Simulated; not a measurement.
C₄H₈O₂S, charge +1, doublet, at a GFN2-xTB geometry (a state made from the parent by changing its charge; the spin is typed, not shown lowest). Base run: CAM-B3LYP/6-31G*.

Geometry (Å):
```xyz
15

O      1.5843     0.8724    -0.6939
S      0.6285     0.4161     0.2522
O      0.7709     0.6869     1.6390
C     -1.1051     0.9299    -0.3141
C     -1.5753    -0.3229    -0.9923
C     -1.1598    -1.4881    -0.1053
C      0.3355    -1.4394     0.0052
H     -1.6065     1.1607     0.6243
H     -1.0140     1.8061    -0.9509
H     -2.6649    -0.2698    -1.1153
H     -1.1388    -0.4187    -1.9889
H     -1.4505    -2.4550    -0.5361
H     -1.6299    -1.4145     0.8779
H      0.7642    -1.9715     0.8507
H      0.8719    -1.6470    -0.9191
```
Charge +1, spin multiplicity 2.
Orbitals are unrestricted.
All else is at the program's defaults.
Base energy -705.30084 Eh.

Each row names what was changed in the base input (with any setting that the change needs).

```csv
change,ΔE vs base (mEh)
base,0.000
nuclear_model = gaussian,0.349
lower_state_search = light,0.000
lower_state_search = off,0.000
"point_charge = charge:-1.0 position_ang:-3.5288, 4.0385, 1.2707",-104.1
"final_grid = 14, 28, 59",0.000
"final_grid = 4, 8, 17",0.106
lower_state_search = full,0.000
"final_grid = 6, 12, 29",0.004
fitting.mean_field = def2-universal-JKFIT,-0.068
forces = on,0.000
```
